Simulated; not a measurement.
Two isomers of C2H6SSi: A = `C=C([SiH3])S`, B = `C=CS[SiH3]`.

Gas-phase electronic energies from the program, PBE0-D4/def2-TZVP geometries. CCSD(T)/CBS is the MP2 limit (def2-TZVPP, def2-QZVPP) plus CCSD(T) − MP2 in def2-TZVPP, frozen cores. DFT in def2-TZVPP. B3LYP here is the variant with VWN-RPA as its local correlation; programs differ in this. One conformer a species, not always the lowest.

**Question.** Which isomer does CCSD(T)/CBS put lower? Give the gap. (Estimate.)

**Answer.** The calculation gave: B, by 52.3 kJ/mol.

**Question.** Give E(B) − E(A) in kJ/mol with PBE0-D4, r2SCAN-D4, B3LYP-D4, B3LYP, B2PLYP, MP2/def2-TZVPP, ωB97M-V. (Estimate.)

**Answer.** The calculation gave: PBE0-D4 -54.2, r2SCAN-D4 -53.5, B3LYP-D4 -51.5, B3LYP -53.7, B2PLYP -52.8, MP2/def2-TZVPP -51.6, ωB97M-V -52.0. None reverses the order clearly.

**Question.** Does the order hold for the free energy at 298.15 K (harmonic terms from PBE0-D4)? (Best estimate.)

**Answer.** The program gave: Yes: G(B) − G(A) = -47.5 kJ/mol, for one conformer each. Modes under 60 cm⁻¹, often nearly free rotors, make the harmonic entropy too high.

Largest T1 diagnostic: 0.012.

Leaving LDA and LC-ωPBE aside and taking each functional with its dispersion term where it has one, the values, not all of them listed here, spread over 5.3 kJ/mol, from r2SCAN0-D4 to BLYP-D4. LDA lies +5.3 kJ/mol from PBE without D4. In def2-TZVPP, CCSD(T) changes the Hartree–Fock value by +7.5 kJ/mol (the triples alone add +0.8 kJ/mol) and MP2 changes it by +6.1 kJ/mol.

Wall-clock times of runs on species here (10 atoms): BLYP-D4/def2-TZVPP single point (2 runs), 3 s each; r2SCAN0-D4/def2-TZVPP single point (2 runs), 6 to 7.5 s each; wB97M-V/def2-TZVPP single point (2 runs), 15 to 17 s each; PBE0-D4/def2-TZVP vibrational analysis (2 runs), 2.9 to 3.6 min each. They ran on 2 threads of Arm Neoverse V2 (where recorded). Some hosts were shared, so the times are rough. The program was a development build.
